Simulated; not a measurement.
Te37+, configuration [Ne] 3s2 3p3. All-electron calculation, scalar-relativistic Kohn-Sham, PBE, spin-unpolarised, spherical densities, finite nucleus; Fermi nuclear charge, rms radius 4.7423 fm. Program: a radial shooting solver on a logarithmic mesh with Libxc functionals.

Unscreened Slater integrals over Kohn-Sham orbitals (eV). Empty in this configuration: 3d.

\begin{tabular}{lr}
integral & value \\ \hline
F0(3p,3p) & 87.241 \\
F2(3p,3p) & 43.857 \\
F0(3p,3s) & 85.709 \\
G1(3p,3s) & 55.413 \\
F0(3p,2p) & 115.38 \\
F2(3p,2p) & 29.474 \\
G0(3p,2p) & 11.732 \\
G2(3p,2p) & 12.952 \\
F0(3p,2s) & 111.92 \\
G1(3p,2s) & 9.3135 \\
F0(3p,3d) & 91.683 \\
F2(3p,3d) & 44.078 \\
G1(3p,3d) & 46.236 \\
G3(3p,3d) & 31.228 \\
F0(3s,3s) & 84.487 \\
F0(3s,2p) & 110.66 \\
G1(3s,2p) & 11.455 \\
F0(3s,2s) & 108.29 \\
G0(3s,2s) & 9.1522 \\
F0(3s,3d) & 89.972 \\
G2(3s,3d) & 34.618 \\
F0(2p,2p) & 240.22 \\
F2(2p,2p) & 114.17 \\
F0(2p,2s) & 220.44 \\
G1(2p,2s) & 125.21 \\
F0(2p,3d) & 125.38 \\
F2(2p,3d) & 38.535 \\
G1(2p,3d) & 36.288 \\
G3(2p,3d) & 20.950 \\
F0(2s,2s) & 207.97 \\
F0(2s,3d) & 123.74 \\
G2(2s,3d) & 33.721 \\
F0(3d,3d) & 99.364 \\
F2(3d,3d) & 51.585 \\
F4(3d,3d) & 33.427 \\
\end{tabular}

Derived for the open shells (J is the average intra-shell exchange parameter used in DFT+U). 3p: J = F2/5 = 8.771 eV.

Time and hardware: the calculation behind this took 0.09 s of wall time on one thread (processor not recorded).
